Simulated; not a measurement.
Reaction (substitution at a C–Si bond): `O=C[SiH](O)S` + `CCS` → `CCSC=O` + `O[SiH2]S`

Calculated with an electronic-structure code (gas phase, PBE0-D4/def2-TZVP geometries, no zero-point term in ΔE). CBS: MP2 limit from def2 TZ/QZ plus the TZ coupled-cluster correction, frozen cores. DFT in def2-TZVPP. B3LYP here is the variant with VWN-RPA as its local correlation; programs differ in this. Each species was taken in one conformer, which may not be the lowest.

```tsv
level	ΔE (kJ/mol)	difference from CCSD(T)/CBS
r2SCAN-D4	-50.9	-15.2
PBE0-D4	-43.6	-7.9
ωB97X-V	-37.3	-1.6
B2PLYP	-42.0	-6.3
PBE	-49.4	-13.7
r2SCAN	-50.9	-15.2
PBE0	-43.6	-7.9
B3LYP	-41.5	-5.8
HF/def2-TZVPP	-28.2	7.5
MP2/def2-TZVPP	-43.0	-7.3
SCS-MP2/def2-TZVPP	-38.0	-2.3
MP2/def2-QZVPP	-43.0	-7.3
SCS-MP2/def2-QZVPP	-37.8	-2.1
HF/CBS(def2)	-27.9	7.8
MP2/CBS(def2)	-43.1	-7.4
CCSD/CBS(def2)	-31.2	4.5
CCSD(T)/CBS	-35.7	0
```

Largest T1 diagnostic among the species: 0.015.

In def2-TZVPP, CCSD(T) changes the Hartree–Fock value by −7.5 kJ/mol (the triples alone add −4.5 kJ/mol) and MP2 changes it by −14.9 kJ/mol. From PBE to PBE0 (25 % exact exchange), in def2-TZVPP and without D4, ΔE moves by +5.7 kJ/mol.

CCSD(T)/CBS has its own doubt, a few kJ/mol and more with outer-core shells, so smaller differences from it don't rank the levels.

Wall-clock times of runs on species here (7 to 11 atoms): PBE0-D4/def2-TZVPP single point (4 runs), 1.6 to 4.7 s each; PBE0-D4/def2-TZVP vibrational analysis (3 runs), 50 s to 2 min each. They ran on 2 to 4 threads of various AMD EPYC, Arm Neoverse and Intel Xeon processors. The hosts were shared, so the times are rough. The program was a development build.
